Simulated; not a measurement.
The gradient vanishes at this geometry of GeFCl2 (point group Cs).

```xyz
4

Ge     0.0484     0.0000     0.5442
F      1.6852     0.0000    -0.0167
Cl    -0.8669     1.7618    -0.2638
Cl    -0.8669    -1.7618    -0.2638
```
Charge 0, spin multiplicity 2.

### Question
Minimum or saddle, according to PBE0-D3(BJ)/def2-TZVP, unrestricted?

### Answer
Minimum. Vibrational wavenumbers (cm⁻¹): 129, 182, 200, 402, 437, 702. The finite-difference Hessian keeps the D3 coordination weights fixed. At this point <S²> = 0.75.
